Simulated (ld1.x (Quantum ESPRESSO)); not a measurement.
Cutoff test, hydrogen (H), TM

ld1.x (Quantum ESPRESSO) 7.5 input, shortened:

```
&input
   title='H', zed=1., rel=0, dft='PBE', iswitch=3,
   config='1s1 2p-2'
 /
 &inputp
   pseudotype=2, tm=.true., lloc=-1, rcloc=1.20,
   nlcc=.false.
 /
2
1S  1  0   1.00   0.00  1.30  1.30  0.0
2P  2  1  -2.00   0.15  1.25  1.25  0.0
 &test
   configts(1)='1s1'
 /
```

The pseudo-atom Hamiltonian at the reference potential is diagonalised in spherical Bessel functions j_l(qr) that vanish at 20 bohr, with q² up to the cutoff. All-electron valence levels (Ry): 1s -0.4772.

Task: How do the lowest levels (Ry) of each channel move with the cutoff, and are there ghosts?

Result:

| cutoff (Ry) | s #1 | p #1 | d #1 | f #1 | Σ f·Δε (mRy) |
| --- | --- | --- | --- | --- | --- |
| 8 | -0.4253 | 0.0294 | 0.0773 | 0.1194 | 51.9 |
| 10 | -0.4394 | 0.0294 | 0.0773 | 0.1194 | 37.8 |
| 15 | -0.4585 | 0.0294 | 0.0773 | 0.1194 | 18.7 |
| 18 | -0.4671 | 0.0294 | 0.0773 | 0.1194 | 10.1 |
| 25 | -0.4733 | 0.0294 | 0.0773 | 0.1194 | 3.8 |
| 30 | -0.4756 | 0.0294 | 0.0773 | 0.1194 | 1.6 |
| 40 | -0.4769 | 0.0294 | 0.0773 | 0.1194 | 0.2 |
| 45 | -0.4770 | 0.0294 | 0.0773 | 0.1194 | 0.2 |
| 400 | -0.4772 | 0.0294 | 0.0773 | 0.1194 | 0.0 |

Result: no extra level below or beside the all-electron valence levels (s, p, d, f tested); 10 mRy is reached at 21 Ry and 1 mRy at 35 Ry.

The calculation behind this needed 0.26 s (wall time) on one thread (processor not recorded).
